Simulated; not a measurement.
Values are calculated unless marked as measured or tabulated.
All-electron atom: Li2+ in 1s1 (the NIST ground configuration). Level of theory: scalar-relativistic Kohn-Sham, LDA (Slater exchange, VWN5 correlation), spin-polarised, spherical densities, finite nucleus; open shells are filled with parallel spins first; Fermi nuclear charge, rms radius 2.444 fm (a radial shooting solver on a logarithmic mesh with Libxc functionals).

Normalised radial functions P(r) = r R(r), r in bohr:

| r | 1s up |
|---|---|
| 0.02275 | 0.2186 |
| 0.02846 | 0.2688 |
| 0.0359 | 0.3315 |
| 0.04491 | 0.4036 |
| 0.05664 | 0.4913 |
| 0.07085 | 0.5889 |
| 0.08936 | 0.7024 |
| 0.1118 | 0.8214 |
| 0.141 | 0.9487 |
| 0.1764 | 1.0672 |
| 0.2224 | 1.1722 |
| 0.2783 | 1.2408 |
| 0.3509 | 1.2600 |
| 0.4391 | 1.2134 |
| 0.5537 | 1.0904 |
| 0.6927 | 0.9063 |
| 0.8736 | 0.6730 |
| 1.093 | 0.4443 |
| 1.378 | 0.2450 |
| 1.724 | 0.1130 |

1s up: eigenvalue -102.01 eV, 0 radial nodes, <r> = 0.510 bohr, 90 % of the charge inside 0.908 bohr.

The calculation behind this took 0.04 s on one thread of Arm Neoverse N1. The host was shared, so the time is rough.
